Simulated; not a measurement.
All-electron atom: Bk49+ in [Ar] 3d10 4s2 4p4 4d10 4f2 5f2 (not the ground configuration).

Method: scalar-relativistic Kohn-Sham, r2SCAN, spin-polarised, spherical densities, finite nucleus; open shells are filled with parallel spins first (spin-orbit coupling, left out, can overturn this in heavy ions); meta-GGA in the generalised Kohn-Sham scheme; Fermi nuclear charge, rms radius 5.82 fm (estimated from 0.836 A^(1/3) + 0.57 fm); computed with a radial shooting solver on a logarithmic mesh with Libxc functionals.

Energy parts (hartree):
part                       energy
total                 -30315.4085
kinetic                36782.3297
electron-nucleus      -73273.8668
Hartree                 6593.9159
exchange-correlation    -417.7873

Orbitals (lengths in bohr, moments of r in powers of bohr; r(90%) holds 90 % of the orbital's charge):
orbital,occ.,eigenvalue (hartree),r(90%)
1s up,1,-4947.287,0.0235
1s down,1,-4947.121,0.0235
2s up,1,-1016.853,0.0827
2s down,1,-1016.809,0.0827
2p up,3,-844.7786,0.0819
2p down,3,-844.6741,0.0819
3s up,1,-325.3731,0.199
3s down,1,-325.0316,0.199
3p up,3,-277.7941,0.210
3p down,3,-277.4238,0.210
3d up,5,-240.2537,0.197
3d down,5,-239.9390,0.197
4s up,1,-141.1372,0.395
4s down,1,-140.4793,0.395
4p up,3,-124.2723,0.422
4p down,1,-123.6413,0.423
4d up,5,-109.3932,0.432
4d down,5,-108.7685,0.432
4f up,2,-95.90634,0.406
4f down,0,-95.26204,0.406
5f up,2,-56.95744,0.764
5f down,0,-56.29051,0.766

The highest occupied level is 5f up at -1549.9 eV. The configuration is held as typed, so some empty levels lie below it. Spin moment in Bohr magnetons: 6. Summed over all electrons, <r^2> = 2.786 bohr^2, which gives a Langevin (diamagnetic) susceptibility term of -2.21 x 10^-6 cm^3/mol. The density falls to 0.001 e/bohr^3 at r = 1.19 bohr. The spin density at the nucleus is -28.7 e/bohr^3 (1s -196.4, 2s 91.8, 3s -75.6, 4s 151.6). The electron density at the nucleus is 1.053e+07 e/bohr^3 (large components only).

Cost: the run behind this took 0.18 s on one thread (processor not recorded).
